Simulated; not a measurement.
Species: Lr4+. Configuration: [Rn] 5f13.

Method: Dirac Kohn-Sham, RPBE, spin-unpolarised, spherical densities, point nucleus; open shells are shared between the two j in proportion to 2j + 1; computed with a radial shooting solver on a logarithmic mesh with Libxc functionals.

Energy parts (eV):
total: -1028136.89
kinetic: 1367513.36
electron-nucleus: -2751489.53
Hartree: 372031.66
exchange-correlation: -16192.38

Orbitals (lengths in bohr, moments of r in powers of bohr; <r^-3> diverges for s and p1/2):
orbital     occ.  eigenvalue (eV)      <r>  <r^-3>  small-component weight
1s1/2          2        -153896.9  0.01138       -                1.68e-01
2s1/2          2        -30098.46  0.04689       -                4.06e-02
2p1/2          2        -29096.89  0.03730       -                4.07e-02
2p3/2          4        -22251.03  0.04918   53690                3.25e-02
3s1/2          2        -7890.524   0.1231       -                1.41e-02
3p1/2          2        -7441.263   0.1149       -                1.41e-02
3p3/2          4        -5817.395   0.1361   14010                1.16e-02
3d3/2          4        -5151.007   0.1165    2522                1.15e-02
3d5/2          6        -4847.602   0.1225    1800                1.10e-02
4s1/2          2        -2168.896   0.2650       -                5.34e-03
4p1/2          2        -1961.154   0.2619       -                5.23e-03
4p3/2          4        -1514.468   0.3018    3935                4.30e-03
4d3/2          4        -1198.944   0.2947   681.1                4.08e-03
4d5/2          6        -1121.357   0.3059   470.8                3.87e-03
4f5/2          6        -705.6677   0.2873   123.8                3.53e-03
4f7/2          8        -683.7376   0.2926   113.9                3.44e-03
5s1/2          2        -541.1812   0.5349       -                1.90e-03
5p1/2          2        -454.4018   0.5497       -                1.79e-03
5p3/2          4        -335.7318   0.6325    1038                1.42e-03
5d3/2          4        -211.7743   0.6855   156.0                1.20e-03
5d5/2          6        -194.4058   0.7130   105.5                1.12e-03
5f5/2    5.57143         -56.1248   0.9407   16.55                6.65e-04
5f7/2    7.42857         -53.3308   0.9672   14.79                6.34e-04
6s1/2          2        -112.8611    1.158       -                4.80e-04
6p1/2          2         -85.9066    1.270       -                3.95e-04
6p3/2          4         -65.8507    1.509   165.0                2.79e-04
6d3/2          0         -36.6217    2.009   14.73                1.50e-04
6d5/2          0         -35.0146    2.098   9.736                1.37e-04
7s1/2          0         -35.6445    2.630       -                9.99e-05
7p1/2          0         -28.9470    2.960       -                8.11e-05
7p3/2          0         -25.1664    3.331   34.70                6.91e-05

The highest occupied level is 5f7/2 at -53.331 eV. The density falls to 0.001 e/bohr^3 at r = 3.10 bohr. For comparison, the ionisation energy in NIST's Atomic Spectra Database is 56 eV (theoretical). In exact Kohn-Sham theory the highest level is minus the ionisation energy, but local and semilocal functionals leave it too shallow, through self-interaction and a potential that decays too fast; potentials with the right tail come closer. Summed over all electrons, <r^2> = 43.19 bohr^2, which gives a Langevin (diamagnetic) susceptibility term of -34.2 x 10^-6 cm^3/mol.

Beside tabulated values, note that spin-unpolarised runs miss the spin-polarisation part of the exchange energy of open shells.

Cost: the run behind this needed 0.36 s (wall time) on one thread (processor not recorded).
